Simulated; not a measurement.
The mean radii <r> (bohr) of the occupied orbitals of an atom or ion are listed with their occupations. All-electron calculation, scalar-relativistic Kohn-Sham, PBE, spin-unpolarised, spherical densities, finite nucleus; Fermi nuclear charge, rms radius of each element as measured or else 0.836 A^(1/3) + 0.57 fm. Program: a radial shooting solver on a logarithmic mesh with Libxc functionals.

orbital  occ.      <r>
1s          2  0.01124
2s          2  0.04712
2p          6  0.04576
3s          2   0.1222
3p          6   0.1295
3d         10   0.1187
4s          2   0.2615
4p          6   0.2875
4d         10   0.2969
4f         14   0.2850
5s          2   0.5253
5p          6   0.5997
5d         10   0.6876
6s          1    1.131
6p          6    1.420
5f         14   0.9224
7s          2    2.760
6d          1    2.138

Name the element and its charge.

Answer. Z = 104, rutherfordium, charge +2: Rf2+ in [Xe] 4f14 5d10 5f14 6s1 6p6 7s2 6d1. The 1s radius gives Z: for a bare nucleus <r> = (2 gamma + 1)/(2Z) with gamma = sqrt(1 - (Z/c)^2), 0.01107 bohr for Z = 104, and screening makes it slightly larger (0.01124 here). The occupations add up to 102, and the charge is Z minus that.

Run time: the calculation behind this took 0.21 s of wall time on one thread (processor not recorded).
